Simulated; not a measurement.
Species: Yb V. Configuration: [Kr] 4d10 4f12 5s1 5p6 6p1 (not the ground configuration).

Calculated with a radial shooting solver on a logarithmic mesh with Libxc functionals: scalar-relativistic Kohn-Sham, PBE, spin-unpolarised, spherical densities, point nucleus.

Energy parts (eV):
part                      energy
total                 -382416.04
kinetic                416818.93
electron-nucleus      -937242.99
Hartree                145907.84
exchange-correlation    -7899.82

Orbitals (lengths in bohr, moments of r in powers of bohr; <r^-3> diverges for s and p1/2; r(max) is where P^2 peaks):
| orbital | occ. | eigenvalue (eV) | <r^2> | <1/r> | r(max) | <r^-3> |
|---|---|---|---|---|---|---|
| 1s | 2 | -61311.07 | 0.0005297 | 80.67 | 0.01237 | - |
| 2s | 2 | -10442.34 | 0.008209 | 18.80 | 0.07057 | - |
| 2p | 6 | -9210.011 | 0.006715 | 17.26 | 0.05756 | 15980 |
| 3s | 2 | -2405.700 | 0.05368 | 6.947 | 0.1994 | - |
| 3p | 6 | -2034.303 | 0.05420 | 6.465 | 0.1966 | 3484 |
| 3d | 10 | -1582.418 | 0.04511 | 6.122 | 0.1603 | 457.8 |
| 4s | 2 | -526.3452 | 0.2678 | 2.941 | 0.4548 | - |
| 4p | 6 | -404.1931 | 0.3038 | 2.685 | 0.4759 | 794.8 |
| 4d | 10 | -243.4039 | 0.3588 | 2.380 | 0.4900 | 88.43 |
| 5s | 1 | -111.4408 | 1.477 | 1.158 | 1.045 | - |
| 5p | 6 | -80.7208 | 1.944 | 0.9947 | 1.175 | 120.2 |
| 4f | 12 | -66.2102 | 0.5948 | 1.858 | 0.4764 | 13.88 |
| 6p | 1 | -29.8034 | 10.05 | 0.4272 | 2.836 | 24.38 |

The highest occupied level is 6p at -29.803 eV. The density falls to 0.001 e/bohr^3 at r = 4.03 bohr.

Run time: the calculation behind this took 0.15 s of wall time on one thread of AMD EPYC 7R43. The host was shared with other jobs, which can slow a run.
